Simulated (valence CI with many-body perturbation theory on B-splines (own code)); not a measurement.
Es LVIII: E2, M1 decay

Level of theory: relativistic CI+MBPT: six valence electrons over a frozen Dirac-Fock core [Kr], a basis of 7 s, 7 p, 8 d, 6 f, 4 g, 1 h functions for each j, with the one-electron correlation potential Σ1, the two-electron term Σ2, the three-electron term Σ3, Breit, model QED; selected CI, second order for the rest, scaled by the run's own slope (own B-spline code, finite nucleus).

The last digits are not significant, and no measured levels were compared; by estimate large intervals hold to a few tenths of a per cent, small ones and those within an open d or f shell to about a per cent. Among the levels kept, up to 690 cm⁻¹ of a level comes from second order outside the variational space, and about a tenth of that is noise between levels of different J, which matters for small intervals. The list stops below the first excitations out of the core. Only levels of the ground parity were solved; by the run's estimate the other parity begins above the list, which can be wrong where configurations are misplaced.

Lines 1 to 50 of 88 in falling wavelength, among levels below 1682800 cm⁻¹, chosen from the decays that carry over 1 % of a level's rate. Wavelengths and rates use the calculated energies. Electric multipoles are in the length gauge with retardation, E1 and E2 with the static RPA response of the core. M1 uses the relativistic operator with retardation. Weak lines are less certain than strong ones. Lines between different terms over intervals too small for the method are left out, as are lines whose strength nearly cancels. The highest levels of a list are the least certain. Branching is blank where the lifetime is uncertain.

Levels are named by their leading jj configuration (3d3/2^4 stands for four electrons in 3d with j = 3/2), which in mixed levels can hold well under half, so a name can repeat and another be missing. Letters in brackets count levels of one name in rising energy.

```csv
λ vac (nm),Upper,Lower,Type,A (s⁻¹),Branch %
274.5,(4d3/2^4 4d5/2^2) J=2,(4d3/2^4 4d5/2^2) J=4,E2,1.09e-02,100.0
106.8,(4d3/2^4 4d5/2^2) J=0,(4d3/2^4 4d5/2^2) J=2,E2,4.71e+00,100.0
105.8,(4d3/2^3 4d5/2^3) J=0,(4d3/2^3 4d5/2^3) J=1 [a],M1,1.01e+04,
92.94,(4d3/2^3 4d5/2^3) J=4 [b],(4d3/2^3 4d5/2^3) J=5,M1,1.20e+03,1.4
67.83,(4d3/2^3 4d5/2^3) J=4 [b],(4d3/2^3 4d5/2^3) J=4 [a],M1,3.57e+03,4.0
64.48,(4d3/2^3 4d5/2^3) J=2 [b],(4d3/2^3 4d5/2^3) J=3 [a],M1,7.10e+03,1.6
19.57,(4d3/2^2 4d5/2^4) J=2 [a],(4d3/2^3 4d5/2^3) J=1 [b],M1,2.20e+05,1.8
19.13,(4d3/2^2 4d5/2^4) J=0 [a],(4d3/2^3 4d5/2^3) J=1 [b],M1,5.01e+05,3.6
19.04,(4d3/2^3 4d5/2^3) J=1 [a],(4d3/2^4 4d5/2^2) J=0,M1,9.73e+05,13.4
18.64,(4d3/2^2 4d5/2^4) J=4 [a],(4d3/2^3 4d5/2^3) J=4 [b],M1,1.78e+05,1.8
18.45,(4d3/2^2 4d5/2^4) J=3 [a],(4d3/2^3 4d5/2^3) J=2 [b],M1,3.09e+05,3.3
18.44,(4d3/2^2 4d5/2^4) J=3 [a],(4d3/2^3 4d5/2^3) J=3 [c],M1,1.52e+05,1.6
17.89,(4d3/2^2 4d5/2^4) J=5,(4d3/2^3 4d5/2^3) J=4 [b],M1,8.71e+05,15.0
17.39,(4d3/2^2 4d5/2^4) J=2 [a],(4d3/2^3 4d5/2^3) J=3 [b],M1,1.51e+05,1.2
17.11,(4d3/2^2 4d5/2^4) J=3 [b],(4d3/2^3 4d5/2^3) J=2 [b],M1,2.44e+05,3.8
17.05,(4d3/2^2 4d5/2^4) J=1,(4d3/2^3 4d5/2^3) J=2 [b],M1,1.21e+06,15.3
16.97,(4d3/2^2 4d5/2^4) J=3 [b],(4d3/2^3 4d5/2^3) J=4 [b],M1,1.43e+06,22.2
16.82,(4d3/2^2 4d5/2^4) J=1,(4d3/2^3 4d5/2^3) J=1 [b],M1,1.21e+06,15.3
16.79,(4d3/2^3 4d5/2^3) J=3 [a],(4d3/2^4 4d5/2^2) J=2,M1,1.71e+06,27.3
16.59,(4d3/2^2 4d5/2^4) J=4 [b],(4d3/2^3 4d5/2^3) J=3 [c],M1,2.24e+05,4.9
16.55,(4d3/2^2 4d5/2^4) J=4 [a],(4d3/2^3 4d5/2^3) J=3 [b],M1,3.94e+05,4.1
16.47,(4d3/2^2 4d5/2^4) J=4 [b],(4d3/2^3 4d5/2^3) J=4 [b],M1,6.28e+04,1.4
16.47,(4d3/2^2 4d5/2^4) J=2 [b],(4d3/2^3 4d5/2^3) J=2 [b],M1,1.67e+05,3.2
16.28,(4d3/2^2 4d5/2^4) J=3 [a],(4d3/2^3 4d5/2^3) J=3 [b],M1,4.93e+05,5.3
16.25,(4d3/2^2 4d5/2^4) J=2 [b],(4d3/2^3 4d5/2^3) J=1 [b],M1,8.69e+04,1.7
16.16,(4d3/2^3 4d5/2^3) J=1 [a],(4d3/2^4 4d5/2^2) J=2,M1,6.32e+06,86.6
16.06,(4d3/2^2 4d5/2^4) J=3 [a],(4d3/2^3 4d5/2^3) J=2 [a],M1,1.31e+06,14.1
16.03,(4d3/2^2 4d5/2^4) J=1,(4d3/2^3 4d5/2^3) J=0,M1,1.52e+06,19.2
15.82,(4d3/2^3 4d5/2^3) J=3 [a],(4d3/2^4 4d5/2^2) J=4,M1,4.54e+06,72.7
15.76,(4d3/2^2 4d5/2^4) J=2 [a],(4d3/2^3 4d5/2^3) J=1 [a],M1,2.95e+06,23.6
15.74,(4d3/2^3 4d5/2^3) J=4 [a],(4d3/2^4 4d5/2^2) J=4,M1,5.45e+06,100.0
15.52,(4d3/2^2 4d5/2^4) J=4 [a],(4d3/2^3 4d5/2^3) J=5,M1,1.35e+06,14.0
15.47,(4d3/2^2 4d5/2^4) J=0 [a],(4d3/2^3 4d5/2^3) J=1 [a],M1,1.36e+07,96.4
15.41,(4d3/2^3 4d5/2^3) J=1 [b],(4d3/2^4 4d5/2^2) J=0,M1,2.50e+06,93.3
15.23,(4d3/2^2 4d5/2^4) J=3 [b],(4d3/2^3 4d5/2^3) J=3 [b],M1,2.55e+06,39.5
15.20,(4d3/2^2 4d5/2^4) J=2 [a],(4d3/2^3 4d5/2^3) J=3 [a],M1,9.16e+06,73.1
15.08,(4d3/2^2 4d5/2^4) J=2 [c],(4d3/2^3 4d5/2^3) J=2 [b],M1,2.91e+06,35.5
15.07,(4d3/2^2 4d5/2^4) J=2 [c],(4d3/2^3 4d5/2^3) J=3 [c],M1,2.58e+06,31.5
15.07,(4d3/2^2 4d5/2^4) J=5,(4d3/2^3 4d5/2^3) J=6,M1,3.04e+06,52.4
15.03,(4d3/2^2 4d5/2^4) J=3 [b],(4d3/2^3 4d5/2^3) J=2 [a],M1,1.71e+06,26.4
15.00,(4d3/2^2 4d5/2^4) J=5,(4d3/2^3 4d5/2^3) J=5,M1,1.55e+06,26.6
14.99,(4d3/2^2 4d5/2^4) J=1,(4d3/2^3 4d5/2^3) J=2 [a],M1,1.13e+06,14.3
14.92,(4d3/2^3 4d5/2^3) J=2 [a],(4d3/2^4 4d5/2^2) J=2,M1,3.45e+06,99.8
14.90,(4d3/2^2 4d5/2^4) J=2 [c],(4d3/2^3 4d5/2^3) J=1 [b],M1,1.43e+06,17.4
14.82,(4d3/2^2 4d5/2^4) J=4 [b],(4d3/2^3 4d5/2^3) J=3 [b],M1,7.75e+05,16.9
14.81,(4d3/2^3 4d5/2^3) J=5,(4d3/2^4 4d5/2^2) J=4,M1,1.20e+06,99.5
14.75,(4d3/2^3 4d5/2^3) J=6,(4d3/2^4 4d5/2^2) J=4,E2,7.86e+02,100.0
14.74,(4d3/2^3 4d5/2^3) J=3 [b],(4d3/2^4 4d5/2^2) J=2,M1,5.39e+05,26.6
14.72,(4d3/2^2 4d5/2^4) J=2 [b],(4d3/2^3 4d5/2^3) J=3 [b],M1,1.52e+06,29.0
14.67,(4d3/2^2 4d5/2^4) J=6,(4d3/2^3 4d5/2^3) J=6,M1,2.30e+06,69.8
```

Timing: the calculation behind this took 21 min (wall time) on one thread of Intel Xeon at 2.3 GHz. The host was shared, so the time is rough.
